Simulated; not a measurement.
Reaction (substitution at a C–B bond): `CCBBO` + `C=CS` → `C=CSCC` + `BBO`

Isolated molecules relaxed with PBE0-D4/def2-TZVP; ΔE leaves out vibrations. CCSD(T)/CBS adds triple-zeta CCSD(T) − MP2 to the extrapolated MP2 energy (def2 sets, frozen cores). This one scheme is used for every species. DFT in def2-TZVPP. B3LYP here is the variant with VWN-RPA as its local correlation; programs differ in this. Each species was taken in one conformer, which may not be the lowest.

```json
{"level": "PBE-D4", "ΔE (kJ/mol)": "32.6", "difference from CCSD(T)/CBS": "4.0"}
{"level": "r2SCAN-D4", "ΔE (kJ/mol)": "32.4", "difference from CCSD(T)/CBS": "3.8"}
{"level": "ωB97X-V", "ΔE (kJ/mol)": "30.1", "difference from CCSD(T)/CBS": "1.5"}
{"level": "B2PLYP", "ΔE (kJ/mol)": "31.0", "difference from CCSD(T)/CBS": "2.4"}
{"level": "r2SCAN", "ΔE (kJ/mol)": "33.2", "difference from CCSD(T)/CBS": "4.6"}
{"level": "B3LYP", "ΔE (kJ/mol)": "35.7", "difference from CCSD(T)/CBS": "7.1"}
{"level": "SCS-MP2/def2-TZVPP", "ΔE (kJ/mol)": "26.1", "difference from CCSD(T)/CBS": "-2.5"}
{"level": "HF/def2-QZVPP", "ΔE (kJ/mol)": "32.0", "difference from CCSD(T)/CBS": "3.4"}
{"level": "MP2/def2-QZVPP", "ΔE (kJ/mol)": "24.2", "difference from CCSD(T)/CBS": "-4.4"}
{"level": "HF/CBS(def2)", "ΔE (kJ/mol)": "32.0", "difference from CCSD(T)/CBS": "3.4"}
{"level": "CCSD(T)/CBS", "ΔE (kJ/mol)": "28.6", "difference from CCSD(T)/CBS": "0"}
```

Largest T1 diagnostic among the species: 0.013.

The D4 term adds −6.1 kJ/mol with B3LYP and −3.2 kJ/mol with PBE0; it sums over pairs of atoms, weighted by their polarisabilities, and B3LYP, whose exchange is more repulsive, gets the larger term.

CCSD(T)/CBS has its own doubt, a few kJ/mol and more with outer-core shells, so smaller differences from it don't rank the levels.

Wall-clock times of runs on species here (7 to 13 atoms): PBE-D4/def2-TZVPP single point (4 runs), 0.7 to 12 s each on 2 to 4 threads, plus one NVIDIA H100 GPU for one of the runs; CCSD(T)/def2-QZVPP single point, 5.6 min on 4 threads. They ran on various AMD EPYC, Arm Neoverse and Intel Xeon processors. The hosts and some GPUs were shared, so the times are rough. The program was a development build.
